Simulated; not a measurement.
Consider the formal hydrolysis of the Si–C bond: `CC[SiH2]I` + H₂O → `O[SiH2]I` + `CC`.

Computed with an electronic-structure code on PBE0-D4/def2-TZVP structures; ΔE is electronic, products minus reactants. CCSD(T)/CBS adds triple-zeta CCSD(T) − MP2 to the extrapolated MP2 energy (def2 sets, frozen cores). This one scheme is used for every species. Functionals use def2-TZVPP. def2 core potentials past Kr. For I outer-core shells are correlated without core-valence functions, which leaves a few kJ/mol of doubt a bond. Each species was taken in one conformer, which may not be the lowest.

Is it downhill or uphill in electronic energy at CCSD(T)/CBS, and by how much? (Best estimate.)

The calculation gave: Downhill: ΔE = -22.2 kcal/mol.

What do these levels give: PBE-D4, ωB97X-V, HF/def2-TZVPP, MP2/def2-TZVPP, CCSD/def2-TZVPP, CCSD/CBS(def2)? (Best estimate.)

The calculation gave: PBE-D4 -21.5, ωB97X-V -23.5, HF/def2-TZVPP -28.2, MP2/def2-TZVPP -22.8, CCSD/def2-TZVPP -23.4, CCSD/CBS(def2) -22.9 kcal/mol.

Largest T1 diagnostic among the species: 0.009.

In def2-TZVPP, CCSD(T) changes the Hartree–Fock value by +5.4 kcal/mol (the triples alone add +0.7 kcal/mol) and MP2 changes it by +5.4 kcal/mol. The D4 term adds +1.8 kcal/mol with B3LYP and +1.0 kcal/mol with PBE0; it sums over pairs of atoms, weighted by their polarisabilities, and B3LYP, whose exchange is more repulsive, gets the larger term.

B3LYP here is the variant with VWN-RPA as its local correlation; programs differ in this.

Wall times of runs on species here (3 to 11 atoms): PBE-D4/def2-TZVPP single point (4 runs), 0.25 to 12 s each; wB97X-V/def2-TZVPP single point (4 runs), 0.5 to 16 s each; PBE0-D4/def2-TZVP relaxation (4 runs), 0.8 s to 1.9 min each; CCSD(T)/def2-TZVPP single point (4 runs), 0.3 s to 4.4 min each. They ran on 2 to 4 threads of AMD EPYC or Arm Neoverse V1 (where recorded). Some hosts were shared, so the times are rough. The program was a development build.
